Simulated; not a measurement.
Input (B3LYP-D3(BJ)/def2-TZVP):

Input:
```yaml
crystal:
  periodic: [false, false, false]
  atoms:
    - {symbol: Be, position_ang: [-0.40049805, -0.18242811, 0.08419416]}
    - {symbol: H, position_ang: [1.01339414, 0.07642723, 0.21699993]}
    - {symbol: H, position_ang: [0.58859805, 0.65328523, -0.55377658]}
basis:
  gaussian:
    orbitals: def2-TZVP
hamiltonian:
  xc: b3lyp
  dispersion: d3bj
magnetization: {spin_polarized: true, initial_magnetization: 2}
phonons: {temperatures: {t_min: 298.15, t_max: 298.15, t_step: 100}}
```

Output:

```
WARN dft: RAYON_NUM_THREADS=1 ignored (pool sized by the plan → 1); use --threads N
Functional definition: B3LYP
integrals: 0.00 GiB planned
229 factors; their error is unknown
mean field: 0.07 GiB planned
mean field evaluation 1: about -429.2555 eV, gradient 7.0e0 eV
mean field evaluation 2: about -429.6903 eV, gradient 3.5e0 eV
mean field evaluation 4: about -429.8021 eV, gradient 1.1e-1 eV
mean field evaluation 8: about -429.7999 eV, gradient 5.1e-3 eV
mean field -429.79985506 eV, -15.7948533447 hartree, gradient 1.6e-5 eV, S^2 2.001025; 0 other end points of the search recorded, 0 dependent functions left out
the calculation of the forces begins
reference -429.80005312 eV, -15.7948606232 hartree; 4, 2 occupied and 27, 29 virtual orbitals, 229 factors
these checks for a lower state are left out or cut short: stability, starts, cluster_reference, orbital_swaps, neighbouring_geometries, increment
integrals: 0.00 GiB planned
229 factors; their error is unknown
mean field: 0.06 GiB planned
mean field evaluation 16: about -429.7998 eV, gradient 3.3e-2 eV
mean field -429.79984956 eV, -15.7948531426 hartree, gradient 5.0e-7 eV, S^2 2.001026; 0 other end points of the search recorded, 0 dependent functions left out
the calculation of the forces begins
reference -429.80004766 eV, -15.7948604227 hartree; 4, 2 occupied and 27, 29 virtual orbitals, 229 factors
these checks for a lower state are left out or cut short: stability, starts, cluster_reference, orbital_swaps, neighbouring_geometries, increment
integrals: 0.00 GiB planned
229 factors; their error is unknown
mean field: 0.06 GiB planned
mean field -429.79982835 eV, -15.7948523632 hartree, gradient 1.8e-6 eV, S^2 2.001024; 0 other end points of the search recorded, 0 dependent functions left out
the calculation of the forces begins
reference -429.80002637 eV, -15.7948596403 hartree; 4, 2 occupied and 27, 29 virtual orbitals, 229 factors
these checks for a lower state are left out or cut short: stability, starts, cluster_reference, orbital_swaps, neighbouring_geometries, increment
integrals: 0.00 GiB planned
229 factors; their error is unknown
mean field: 0.07 GiB planned
mean field evaluation 32: about -429.7999 eV, gradient 2.0e-4 eV
mean field -429.79985384 eV, -15.7948533000 hartree, gradient 1.2e-6 eV, S^2 2.001017; 0 other end points of the search recorded, 0 dependent functions left out
the calculation of the forces begins
reference -429.80005188 eV, -15.7948605777 hartree; 4, 2 occupied and 27, 29 virtual orbitals, 229 factors
these checks for a lower state are left out or cut short: stability, starts, cluster_reference, orbital_swaps, neighbouring_geometries, increment
integrals: 0.00 GiB planned
229 factors; their error is unknown
mean field: 0.07 GiB planned
mean field -429.79984798 eV, -15.7948530843 hartree, gradient 1.0e-6 eV, S^2 2.001034; 0 other end points of the search recorded, 0 dependent functions left out
the calculation of the forces begins
reference -429.80004606 eV, -15.7948603637 hartree; 4, 2 occupied and 27, 29 virtual orbitals, 229 factors
these checks for a lower state are left out or cut short: stability, starts, cluster_reference, orbital_swaps, neighbouring_geometries, increment
integrals: 0.00 GiB planned
229 factors; their error is unknown
mean field: 0.07 GiB planned
mean field -429.79983279 eV, -15.7948525263 hartree, gradient 1.2e-6 eV, S^2 2.001027; 0 other end points of the search recorded, 0 dependent functions left out
the calculation of the forces begins
reference -429.80003083 eV, -15.7948598041 hartree; 4, 2 occupied and 27, 29 virtual orbitals, 229 factors
these checks for a lower state are left out or cut short: stability, starts, cluster_reference, orbital_swaps, neighbouring_geometries, increment
integrals: 0.00 GiB planned
229 factors; their error is unknown
mean field: 0.07 GiB planned
mean field -429.79984893 eV, -15.7948531194 hartree, gradient 1.2e-6 eV, S^2 2.001023; 0 other end points of the search recorded, 0 dependent functions left out
the calculation of the forces begins
reference -429.80004701 eV, -15.7948603986 hartree; 4, 2 occupied and 27, 29 virtual orbitals, 229 factors
Total energy: -429.82721977 eV, -15.7958589792 hartree
Atom 0 at    -0.400498    -0.182428     0.084194 Å, force     0.000097     0.000044    -0.000020 eV/Å
Atom 1 at     1.013394     0.076427     0.217000 Å, force    -0.000048    -0.000023     0.000012 eV/Å
Atom 2 at     0.588598     0.653285    -0.553777 Å, force    -0.000050    -0.000021     0.000009 eV/Å
Dipole moment:     0.189167     0.086166    -0.039767 e Å
Vibrations: 787.62 1603.32 1700.63 cm⁻¹, zero-point energy 0.253645 eV
```
